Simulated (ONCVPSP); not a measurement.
# Cutoff test, Cu (Z = 29), ONCV

* Element: Cu
* Generator: ONCVPSP 4.0.1
* Type: optimised norm-conserving Vanderbilt (ONCV)
* Functional: PBE
* Relativity: scalar-relativistic
* Frozen core: [Ne]
* Valence charge: 19
* Reference configuration: 3s2 3p6 3d10 4s0.5 4p0.5
* Partial waves: 3s+4s: rc 1.05 bohr, ncon 4, nbas 8, qcut 10.2 1/bohr, 2 projectors; 3p+4p: rc 1.35 bohr, ncon 4, nbas 8, qcut 9.8 1/bohr, 2 projectors; 3d: rc 1.50 bohr, ncon 4, nbas 9, qcut 9.8 1/bohr, 3 projectors, debl 3.7 Ha
* Local potential: polynomial inside 0.85 bohr (lpopt 3, dvloc0 0 Ha)
* Core correction: Teter function fitted to the true core (icmod 2), fcfact 0.5

For each optimised wave give the share of its norm inside rc, the residual kinetic energy above qcut (Ha) and the cutoffs (Ha) for errors of 10, 1, 0.1 and 0.01 mHa per electron.

```json
{"wave": "3s", "norm inside rc": "0.892", "residual KE": "7.9e-05", "10 mHa": "32.7", "1 mHa": "42.7", "0.1 mHa": "51.5", "0.01 mHa": "151.6"}
{"wave": "4s", "norm inside rc": "0.025", "residual KE": "1.9e-05", "10 mHa": "10.6", "1 mHa": "35.2", "0.1 mHa": "45.5", "0.01 mHa": "58.7"}
{"wave": "3p", "norm inside rc": "0.954", "residual KE": "8.3e-06", "10 mHa": "30.6", "1 mHa": "37.4", "0.1 mHa": "42.5", "0.01 mHa": "48.4"}
{"wave": "4p", "norm inside rc": "0.011", "residual KE": "5.3e-07", "10 mHa": "16.5", "1 mHa": "26.6", "0.1 mHa": "34.8", "0.01 mHa": "41.2"}
{"wave": "3d", "norm inside rc": "0.820", "residual KE": "4.2e-05", "10 mHa": "35.3", "1 mHa": "41.0", "0.1 mHa": "46.0", "0.01 mHa": "129.3"}
{"wave": "d projector 2", "norm inside rc": "0.182", "residual KE": "4.4e-04", "10 mHa": "38.8", "1 mHa": "45.5", "0.1 mHa": "93.5", "0.01 mHa": "172.4"}
{"wave": "d projector 3", "norm inside rc": "0.138", "residual KE": "3.6e-03", "10 mHa": "44.7", "1 mHa": "61.0", "0.1 mHa": "137.4", "0.01 mHa": "202.2"}
```

The occupied waves need 43 Ha and 51 Ha for 1 and 0.1 mHa. 1 of 4 tests not solved or not reliable.

The ONCVPSP run behind this took 3.8 s (wall time) on one thread (processor not recorded).
